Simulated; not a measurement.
Input (r2SCANh/def2-TZVPD):

Input:
```yaml
crystal:
  periodic: [false, false, false]
  atoms:
    - {symbol: Sn, position_ang: [-0.00000000, -0.00000000, -1.34613094]}
    - {symbol: I, position_ang: [0.00000000, 0.00000000, 1.26993485]}
basis:
  gaussian:
    orbitals: def2-TZVPD
hamiltonian:
  xc: {name: r2SCANh}
total_charge: 1
output: {forces: true}
```

End of the output:

```
integrals: 0.04 GiB planned
826 factors; their error is unknown
mean field: 0.40 GiB planned
mean field evaluation 1: about -13927.5288 eV, gradient 3.3e1 eV
mean field evaluation 2: about -13867.4057 eV, gradient 1.2e2 eV
mean field evaluation 4: about -13930.9923 eV, gradient 8.9e0 eV
mean field evaluation 8: about -13931.1703 eV, gradient 1.3e-1 eV
mean field evaluation 16: about -13931.2918 eV, gradient 5.6e-5 eV
mean field -13931.29184091 eV, -511.9655321847 hartree, gradient 3.3e-6 eV, S^2 0.000000; 0 other end points of the search recorded, 0 dependent functions left out
the calculation of the forces begins
reference -13931.29185148 eV, -511.9655325730 hartree; 23, 23 occupied and 92, 92 virtual orbitals, 826 factors
Total energy: -13931.29185148 eV, -511.9655325730 hartree
Atom 0 at    -0.000000    -0.000000    -1.346131 Å, force    -0.000000    -0.000000     0.337601 eV/Å
Atom 1 at     0.000000     0.000000     1.269935 Å, force     0.000000     0.000000    -0.337601 eV/Å
Dipole moment:    -0.000000     0.000000    -0.844227 e Å
```
